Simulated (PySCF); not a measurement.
Pt(Cp)(Me)3 (C₈H₁₄Pt), SMILES [CH3][Pt+]([CH3])[CH3].c1cc[cH-]c1 (of its parts, which are bonded in the computed structure), neutral, multiplicity 1.

Geometry: B3LYP-D3(BJ)/def2-SVP. A frequency run showed that this geometry is not a minimum. The multiplicity is an assumed one; no other spin state was optimised. The isomer is the one that the SMILES or the coordinates give; other isomers of the formula were not compared. The def2 effective core potentials stand for the cores of Pt; spin–orbit coupling is left out.

Two levels are set side by side: TDA-PBE/def2-SVP (PySCF) and TDA-CAM-B3LYP/def2-SVP (PySCF). Vertical, same geometry. The lowest singlet is HOMO→LUMO 76 %, HOMO−1→LUMO+1 24 % with PBE and HOMO→LUMO 65 %, HOMO−1→LUMO+1 23 % with the other functional; states are paired by order. Differences are taken from unrounded values.

```tsv
quantity	TDA-CAM-B3LYP
lowest singlet excitation (eV)	4.15
lowest triplet excitation (TDA) (eV)	3.82
first bright state (f over 0.05) (eV)	4.98
its oscillator strength	0.18
```

**Question.** What does TDA-PBE give, and how far is it from TDA-CAM-B3LYP? (An estimate is asked for; the answer gives what the named calculation found.)

**Answer.** 
```tsv
quantity	TDA-PBE	TDA-PBE minus TDA-CAM-B3LYP
lowest singlet excitation (eV)	3.88	-0.28
lowest triplet excitation (TDA) (eV)	3.56	-0.26
first bright state (f over 0.05) (eV)	4.62	-0.36
its oscillator strength	0.14	-0.04
```

Functionals without exact exchange tend to place singlet excitations lower, as here. Differences between two approximate levels are no errors against the true value.

Rough cost on one machine, each run with all the roots and properties that it gave: TDA-CAM-B3LYP against TDA-PBE about 3 times.
